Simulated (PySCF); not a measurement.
Au$_{2}$, singlet, at a GFN2-xTB geometry (such geometries of metal compounds can be far from the true shape) (core potentials on Au). Base run: M062X/def2-SVP (PySCF).

PySCF was given this input:
```python
from pyscf import gto, scf, dft

mol = gto.Mole()
mol.atom = '''
    Au   -0.00000000   -0.00000000   -1.24843889
    Au    0.00000000    0.00000000    1.24843889
'''
mol.basis = 'def2-svp'
mol.ecp = {'Au': 'def2-svp'}
mol.verbose = 4
mol.build()

mf = dft.RKS(mol)
mf.xc = 'm062x'
mf.kernel()
```

Each row names what was changed in the base input (with any setting that the change needs).

```json
[
 {"change": "base", "ΔE vs base (kcal/mol)": "0.000", "<S^2>": "0.000", "SCF cycles": "10"},
 {"change": "charge = 0; multiplicity = 5", "ΔE vs base (kcal/mol)": "[?]", "<S^2>": "[?]", "SCF cycles": "13"},
 {"change": "charge = 1; multiplicity = 4", "ΔE vs base (kcal/mol)": "275.7", "<S^2>": "3.757", "SCF cycles": "10"},
 {"change": "charge = -1; multiplicity = 2", "ΔE vs base (kcal/mol)": "-31.59", "<S^2>": "0.769", "SCF cycles": "12"},
 {"change": "charge = -1; multiplicity = 2; reference = restricted open-shell", "ΔE vs base (kcal/mol)": "-30.00", "<S^2>": "0.750", "SCF cycles": "11"},
 {"change": "charge = 0; multiplicity = 3", "ΔE vs base (kcal/mol)": "45.74", "<S^2>": "2.003", "SCF cycles": "12"},
 {"change": "charge = 1; multiplicity = 2", "ΔE vs base (kcal/mol)": "[?]", "<S^2>": "[?]", "SCF cycles": "12"},
 {"change": "reference = unrestricted", "ΔE vs base (kcal/mol)": "0.000", "<S^2>": "0.000", "SCF cycles": "10"},
 {"change": "charge = 2; multiplicity = 1", "ΔE vs base (kcal/mol)": "569.1", "<S^2>": "0.000", "SCF cycles": "9"},
 {"change": "charge = 0; multiplicity = 3; reference = restricted open-shell", "ΔE vs base (kcal/mol)": "[?]", "<S^2>": "[?]", "SCF cycles": "11"},
 {"change": "charge = 1; multiplicity = 2; reference = restricted open-shell", "ΔE vs base (kcal/mol)": "205.1", "<S^2>": "0.750", "SCF cycles": "10"}
]
```

**Question.** What belongs in the gaps?

**Answer.** 
- charge = 0; multiplicity = 5, ΔE vs base (kcal/mol): 171.9
- charge = 0; multiplicity = 5, <S^2>: 6.008
- charge = 1; multiplicity = 2, ΔE vs base (kcal/mol): 203.6
- charge = 1; multiplicity = 2, <S^2>: 0.784
- charge = 0; multiplicity = 3; reference = restricted open-shell, ΔE vs base (kcal/mol): 46.45
- charge = 0; multiplicity = 3; reference = restricted open-shell, <S^2>: 2.000

Open shells are given as the SCF converged; they aren't shown to be the lowest states, and a large step between rows can be another state.

All states are at the same geometry, so the differences are vertical. Another spin state of an ion may lie lower. Anions depend strongly on diffuse functions, and one that lies above the neutral species isn't bound at this level. A row whose <S^2> is well above S(S+1) is a mixture of spin states.
